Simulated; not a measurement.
ZnMe(vinyl) (C3H6Zn). Total charge 0; singlet. Geometry PBE-D4/def2-SVP; atoms count from 1.

```xyz
10

Zn    0.3536    0.0104   -0.4139
C     0.9657   -1.0992   -1.8870
H     0.1191   -1.4268   -2.5257
H     1.4823   -2.0107   -1.5204
H     1.6792   -0.5477   -2.5343
C    -0.2688    1.1048    1.0589
C    -1.2187    0.7285    1.9422
H     0.1647    2.1142    1.2130
H    -1.7252   -0.2531    1.8939
H    -1.5519    1.3797    2.7733
```

Question: Estimate the Mulliken populations from the PBE0/def2-TZVP orbitals of the program.

Answer: 
| atom | charge (e) | d electrons |
| --- | --- | --- |
| Zn1 | 0.34 | 9.99 |
| C2 | -0.60 | – |
| H3 | 0.14 | – |
| H4 | 0.14 | – |
| H5 | 0.13 | – |
| C6 | -0.15 | – |
| C7 | -0.35 | – |
| H8 | 0.12 | – |
| H9 | 0.13 | – |
| H10 | 0.12 | – |
Mulliken values and Mayer orders depend strongly on the basis.

Question: And the Mayer bond orders between bonded heavy atoms (over 0.3)?

Answer: Zn1–C2 0.93 (1.94 Å); Zn1–C6 0.86 (1.94 Å); C6–C7 2.02 (1.35 Å).
